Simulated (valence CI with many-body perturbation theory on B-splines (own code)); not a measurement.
## Level structure of Rn XVI

Level of theory: valence CI with perturbative core correlation (CI+MBPT): three valence electrons over a frozen Dirac-Fock core [Xe] 4f14, a basis of 7 s, 7 p, 8 d, 6 f, 4 g, 1 h functions for each j, with the one-electron correlation potential Σ1 (screened to all orders), the two-electron term Σ2, the three-electron term Σ3, Breit, model QED; selected single and double excitations, second order for the rest, scaled by the run's own slope (own B-spline code, finite nucleus).

No measured levels were compared; by estimate terms of the open shell hold to 2 to 4 % of their energy, and close levels can change places. Excitations out of the core, of the other parity, are not computed and may begin above about 61.6 eV (a cautious bound); beyond it only levels of the ground parity were kept, without lifetimes.

Levels 1 to 35 of 35, with energies above the lowest level, (5d3/2^3) J=3/2. "Leading %" is the weight of the configuration and term that name the level; weights of strongly mixed levels are sums over their largest components and can fall short. In the jj column 3d3/2^4 stands for four electrons in 3d with j = 3/2. Lifetimes count E1, E2, E3, M1 and M2 decay at the calculated energies, and are blank where another channel may lead or the interval is too uncertain; long ones can be off by a factor of two.

| No. | Configuration | Term | J | E (cm⁻¹) | Leading % | Lifetime | g | Second component | Leading jj |
| --- | --- | --- | --- | --- | --- | --- | --- | --- | --- |
| 1 | 5d3 | 4F | 3/2 | 0 | 58 |  | 0.639 | 31 % 5d3 2D | 5d3/2^3 (93 %) |
| 2 | 5d3 | 4F | 5/2 | 36004 | 88 | 749 μs | 1.049 | 11 % 5d3 2D | 5d3/2^2 5d5/2 (97 %) |
| 3 | 5d3 | 4P | 3/2 | 46070 | 41 | 852 μs | 1.251 | 30 % 5d3 2P | 5d3/2^2 5d5/2 (95 %) |
| 4 | 5d3 | 4F | 7/2 | 49497 | 49 | 20.7 ms | 1.085 | 40 % 5d3 2G | 5d3/2^2 5d5/2 (89 %) |
| 5 | 5d3 | 2G | 9/2 | 52103 | 43 | 6.22 s | 1.074 | 38 % 5d3 2H | 5d3/2^2 5d5/2 (96 %) |
| 6 | 5d3 | 4P | 1/2 | 52827 | 62 | 2.29 ms | 1.920 | 37 % 5d3 2P | 5d3/2^2 5d5/2 (99 %) |
| 7 | 5d3 | 4P | 5/2 | 79251 | 61 | 2.19 ms | 1.397 | 24 % 5d3 2D | 5d3/2^2 5d5/2 (76 %) |
| 8 | 5d3 | 4F | 7/2 | 86789 | 50 | 334 μs | 1.072 | 46 % 5d3 2G | 5d3/2 5d5/2^2 (93 %) |
| 9 | 5d3 | 4F | 9/2 | 91978 | 54 | 592 μs | 1.140 | 44 % 5d3 2H | 5d3/2 5d5/2^2 (92 %) |
| 10 | 5d3 | 4P | 3/2 | 98904 | 41 | 239 μs | 1.150 | 41 % 5d3 2D | 5d3/2 5d5/2^2 (98 %) |
| 11 | 5d3 | 2P | 1/2 | 102570 | 62 | 401 μs | 1.414 | 37 % 5d3 4P | 5d3/2 5d5/2^2 (99 %) |
| 12 | 5d3 | 2H | 11/2 | 106450 | 100 | 1.28 ms | 1.090 |  | 5d3/2 5d5/2^2 (100 %) |
| 13 | 5d3 | 2D | 5/2 | 108560 | 55 | 565 μs | 1.171 | 22 % 5d3 2F | 5d3/2 5d5/2^2 (76 %) |
| 14 | 5d3 | 2F | 5/2 | 115520 | 42 | 735 μs | 1.104 | 42 % 5d3 2D | 5d3/2 5d5/2^2 (94 %) |
| 15 | 5d3 | 2F | 7/2 | 119210 | 85 | 912 μs | 1.109 | 13 % 5d3 2G | 5d3/2 5d5/2^2 (96 %) |
| 16 | 5d3 | 2D | 3/2 | 140150 | 50 | 302 μs | 1.062 | 40 % 5d3 2P | 5d3/2 5d5/2^2 (64 %) |
| 17 | 5d3 | 2G | 9/2 | 141300 | 55 | 251 μs | 1.137 | 28 % 5d3 4F | 5d5/2^3 (95 %) |
| 18 | 5d3 | 2D | 3/2 | 164590 | 74 | 241 μs | 0.959 | 18 % 5d3 2P | 5d5/2^3 (65 %) |
| 19 | 5d3 | 2D | 5/2 | 177460 | 67 | 153 μs | 1.160 | 21 % 5d3 2F | 5d5/2^3 (89 %) |
| 20 | 5d2.6s | 4F | 3/2 | 591750 | 81 |  | 0.481 | 17 % 5d2.6s 2D | 5d3/2^2 6s (97 %) |
| 21 | 5d2.6s | 4F | 5/2 | 596890 | 47 |  | 1.024 | 30 % 5d2.6s 2F | 5d3/2^2 6s (96 %) |
| 22 | 5d2.6s | 4P | 1/2 | 623760 | 65 |  | 2.240 | 20 % 5d2.6s 2S | 5d3/2^2 6s (93 %) |
| 23 | 5d2.6s | 4F | 7/2 | 637500 | 87 |  | 1.223 | 12 % 5d2.6s 2F | 5d3/2 5d5/2 6s (98 %) |
| 24 | 5d2.6s | 4F | 5/2 | 641730 | 50 |  | 0.991 | 40 % 5d2.6s 2F | 5d3/2 5d5/2 6s (97 %) |
| 25 | 5d2.6s | 4P | 3/2 | 653080 | 77 |  | 1.502 | 15 % 5d2.6s 2D | 5d3/2 5d5/2 6s (98 %) |
| 26 | 5d2.6s | 4P | 5/2 | 653360 | 49 |  | 1.310 | 25 % 5d2.6s 2F | 5d3/2 5d5/2 6s (99 %) |
| 27 | 5d2.6s | 4F | 9/2 | 655260 | 52 |  | 1.225 | 48 % 5d2.6s 2G | 5d3/2 5d5/2 6s (89 %) |
| 28 | 5d2.6s | 2P | 3/2 | 660180 | 46 |  | 1.167 | 28 % 5d2.6s 2D | 5d3/2 5d5/2 6s (96 %) |
| 29 | 5d2.6s | 2G | 7/2 | 661260 | 62 |  | 0.985 | 35 % 5d2.6s 2F | 5d3/2 5d5/2 6s (96 %) |
| 30 | 5d2.6s | 2P | 1/2 | 664650 | 76 |  | 1.129 | 22 % 5d2.6s 4P | 5d3/2 5d5/2 6s (97 %) |
| 31 | 5d2.6s | 2G | 9/2 | 694550 | 51 |  | 1.218 | 48 % 5d2.6s 4F | 5d5/2^2 6s (89 %) |
| 32 | 5d2.6s | 2F | 7/2 | 701410 | 52 |  | 1.058 | 37 % 5d2.6s 2G | 5d5/2^2 6s (95 %) |
| 33 | 5d2.6s | 2D | 5/2 | 704150 | 50 |  | 1.358 | 44 % 5d2.6s 4P | 5d5/2^2 6s (99 %) |
| 34 | 5d2.6s | 2P | 3/2 | 710340 | 51 |  | 1.112 | 39 % 5d2.6s 2D | 5d5/2^2 6s (97 %) |
| 35 | 5d2.6s | 2S | 1/2 | 743010 | 78 |  | 1.967 | 12 % 5d2.6s 4P | 5d5/2^2 6s (95 %) |

The ionisation energy to 5d2 3F_2 of the next ion comes out as 318.31 eV (NIST: 317 ± 3 eV (theoretical)). All 35 levels together are meant to be complete up to 497030 cm⁻¹.

Run time: the calculation behind this took 93 s of wall time on one thread of Intel Xeon at 2.3 GHz. The host was shared with other jobs.
